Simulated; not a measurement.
Results of a calculation; reference values are marked as such.
Initial-state core-level shifts of neutral darmstadtium when its valence configuration changes from [Rn] 5f14 6d9 7s1. Level of theory: Dirac Kohn-Sham, PBE, spin-unpolarised, spherical densities, finite nucleus; open shells fill j = l - 1/2 first; Fermi nuclear charge, rms radius 6.05 fm (estimated from 0.836 A^(1/3) + 0.57 fm) (a radial shooting solver on a logarithmic mesh with Libxc functionals). Shifts are changes of the shell-averaged eigenvalues in eV (positive: less bound); the change of the density at the nucleus, which sets a Mossbauer isomer shift, is in e/bohr^3, on a base of 2.917e+07.

5f13.5 6d9 7s1 7p0.5: 3d -5.758; 4d -5.616; 4f -5.673; 5p -5.184; density at nucleus +519
5f14 6d10: 3d +1.218; 4d +1.206; 4f +1.205; 5p +1.204; density at nucleus -1233
5f14 6d9.5 7s0.5: 3d +0.630; 4d +0.623; 4f +0.623; 5p +0.622; density at nucleus -629
5f13 6d9 7s1 7p1: 3d -11.672; 4d -11.374; 4f -11.491; 5p -10.479; density at nucleus +1067
5f11.5 6d9 7s1 7p2.5: 3d -30.993; 4d -30.136; 4f -30.449; 5p -27.669; density at nucleus +2812
5f14 6d8 7s1 7p1: 3d -2.655; 4d -2.647; 4f -2.646; 5p -2.641; density at nucleus +263
5f13.5 6d9 7s0.5 7p1: 3d -6.381; 4d -6.243; 4f -6.300; 5p -5.811; density at nucleus -42
5f14 6d7 7s1 7p2: 3d -5.383; 4d -5.361; 4f -5.360; 5p -5.344; density at nucleus +581
5f13 6d10 7s1: 3d -8.842; 4d -8.554; 4f -8.671; 5p -7.668; density at nucleus +786

Timing: 10 timed runs behind this took 0.22 to 0.25 s of wall time each (median 0.24 s), on one thread (processor not recorded).
